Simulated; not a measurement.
Gas-phase electronic energies from the program, PBE0-D4/def2-TZVP geometries. CCSD(T)/CBS adds triple-zeta CCSD(T) − MP2 to the extrapolated MP2 energy (def2 sets, frozen cores). Double bonds are as drawn, so ΔE can hold a change between cis and trans. DFT in def2-TZVPP. Elements past krypton have def2 core potentials. For In, Se outer-core shells are correlated without core-valence functions, which leaves a few kJ/mol of doubt a bond. Scalar relativity is left out up to krypton. One conformer a species, not always the lowest.

Reaction (formal exchange of groups at the Se–In bond): `[Cl][InH][SeH]` + `C/C(O)=C/Cl` → `C/C(O)=C\[SeH]` + `[Cl][InH][Cl]`

`[Cl][InH][SeH]`:

Z-matrix (Å, degrees):
```
In
Cl 1 2.330
Se 1 2.485 2 110.9
H 1 1.702 2 119.0 3 180.0
H 3 1.470 1 91.8 2 180.0
```

`C/C(O)=C/Cl`:

Z-matrix (Å, degrees):
```
C
C 1 1.484
H 1 1.089 2 111.1
H 1 1.093 2 110.0 3 -120.8
H 1 1.093 2 110.0 3 120.8
O 2 1.346 1 113.1 3 180.0
C 2 1.334 1 123.2 3 -0.0
H 6 0.968 2 108.2 1 180.0
Cl 7 1.729 2 120.7 1 -180.0
H 7 1.078 2 123.8 1 0.0
```

`C/C(O)=C\[SeH]`:

Z-matrix (Å, degrees):
```
C
C 1 1.487
H 1 1.096 2 110.0
H 1 1.095 2 110.4 3 118.9
H 1 1.088 2 111.1 3 -120.4
O 2 1.360 1 115.4 3 -55.8
C 2 1.335 1 127.2 3 124.5
H 6 0.961 2 109.4 1 2.0
Se 7 1.894 2 123.8 1 5.4
H 7 1.083 2 118.8 1 179.5
H 9 1.474 7 96.7 2 -110.6
```

`[Cl][InH][Cl]`:

Z-matrix (Å, degrees):
```
In
Cl 1 2.312
Cl 1 2.312 2 111.9
H 1 1.694 2 124.1 3 -180.0
```

Problem. Is it downhill or uphill in electronic energy at CCSD(T)/CBS, and by how much? (Estimate.)

Solution. Computed: Nearly level: ΔE = -2.4 kJ/mol.

Problem. What do these levels give: r2SCAN-D4, ωB97X-V, PBE, r2SCAN, PBE0, HF/def2-TZVPP, MP2/def2-TZVPP, SCS-MP2/def2-TZVPP, CCSD/def2-TZVPP, SCS-MP2/def2-QZVPP, HF/CBS(def2), CCSD/CBS(def2)? (Best estimate.)

Solution. The program gave: r2SCAN-D4 1.6, ωB97X-V -5.2, PBE 5.8, r2SCAN 2.0, PBE0 2.8, HF/def2-TZVPP -10.3, MP2/def2-TZVPP -5.4, SCS-MP2/def2-TZVPP -7.6, CCSD/def2-TZVPP -7.0, SCS-MP2/def2-QZVPP -6.4, HF/CBS(def2) -10.7, CCSD/CBS(def2) -3.6 kJ/mol.

Largest T1 diagnostic among the species: 0.013.

In def2-TZVPP, CCSD(T) changes the Hartree–Fock value by +4.5 kJ/mol (the triples alone add +1.2 kJ/mol) and MP2 changes it by +4.9 kJ/mol.

Wall times of runs on species here (4 to 11 atoms): PBE0-D4/def2-TZVPP single point (4 runs), 1.6 to 4.3 s each; r2SCAN-D4/def2-TZVPP single point (4 runs), 2.5 to 7 s each; wB97X-V/def2-TZVPP single point (4 runs), 3.7 to 9.5 s each; PBE0-D4/def2-TZVP relaxation (4 runs), 9 to 41 s each; CCSD(T)/def2-TZVPP single point (4 runs), 15 s to 5.2 min each; PBE0-D4/def2-TZVP vibrational analysis (3 runs), 38 to 99 s each. They ran on 2 to 4 threads of Arm Neoverse V1 or Intel Xeon 6975P-C (where recorded). Some hosts were shared, so the times are rough. The program was a development build.
